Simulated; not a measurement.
Coupled-cluster diagnostics for CoCl(CO)4 (CoC₄ClO₄).

Geometry of the singlet (r2SCAN-D4/def2-SVP):

Cartesian coordinates in Å:
```
Co -0.054 -0.062 -0.011
Cl -1.522 -1.776 -0.330
C 1.073 1.254 0.235
O 1.810 2.116 0.396
C 1.217 -1.334 -0.231
O 1.969 -2.183 -0.379
C -0.864 0.107 1.600
O -1.416 0.161 2.600
C -0.839 0.659 -1.476
O -1.374 1.057 -2.404
```

Correlated methods freeze 18 core orbitals; core or outer-core shells of Co are correlated, in sets that lack core-valence functions.

**Question.** Estimate the CCSD(T) correlation energy, the shares of MP2 and (T), T1 and the reference's ⟨S²⟩ for: charge 0, singlet, own geometry in def2-SVP; and the rough time on 4 threads of Arm Neoverse V1 on a shared host.

**Answer.** 
```csv
state,basis,correlation (eV),MP2 share (%),(T) share (%),T1,⟨S²⟩ (pure),wall time,remarks
"charge 0, singlet, own geometry",def2-SVP,-53.387,98.3,4.9,0.045,0.00 (0.00),2 min,restricted SCF unstable
```
Customary marks for T1 are 0.02 (closed shells), 0.045 (open shells) and about 0.05 (3d metals). T1 exceeds 0.02 in 1 of 1 rows and 0.045 in 1; the higher it lies, the less the single-reference result can be trusted.
